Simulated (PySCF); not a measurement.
## How methods differ on the ionisation energy of Bh⁹²⁺

Bh⁹²⁺ [Ne] 3s2 3p3 (4S) → Bh⁹³⁺ [Ne] 3s2 3p2 (3P), as a difference of total energies. All numbers are calculated (PySCF 2.14, the spin-free X2C one-electron Hamiltonian (Gaussian nucleus), in an uncontracted even-tempered set (16 s from 39 bohr⁻², ratio 2.5; 13 p from 51 bohr⁻², ratio 2.5; 4 d from 190 bohr⁻², ratio 2.7; 4 f from 280 bohr⁻², ratio 2.7)). Correlated levels: outer shells: 1s2 frozen; virtual orbitals above 40 to 60 times the deepest correlated orbital energy dropped. The calculations carry no spin-orbit coupling.

```json
{"method": "UHF", "ionisation energy (eV)": "15175.0"}
{"method": "MP2 (outer shells)", "ionisation energy (eV)": "15176.0"}
{"method": "SCS-MP2 (outer shells)", "ionisation energy (eV)": "15175.7"}
{"method": "CCSD (outer shells)", "ionisation energy (eV)": "15176.0"}
{"method": "CCSD(T) (outer shells)", "ionisation energy (eV)": "15176.0"}
```

Spin-orbit coupling is strong in these open shells (close to jj coupling). The scalar numbers leave it out and a first-order estimate fails, so it can dominate the gap to the real levels.

The ground level that NIST lists for one species does not belong to the high-spin term computed here, so part of any gap is the choice of state.

Breit and QED terms and the two-electron picture change are absent.

For comparison: 14500 ± 400 eV (theoretical estimate listed by NIST; NIST Atomic Spectra Database, ionization energies).
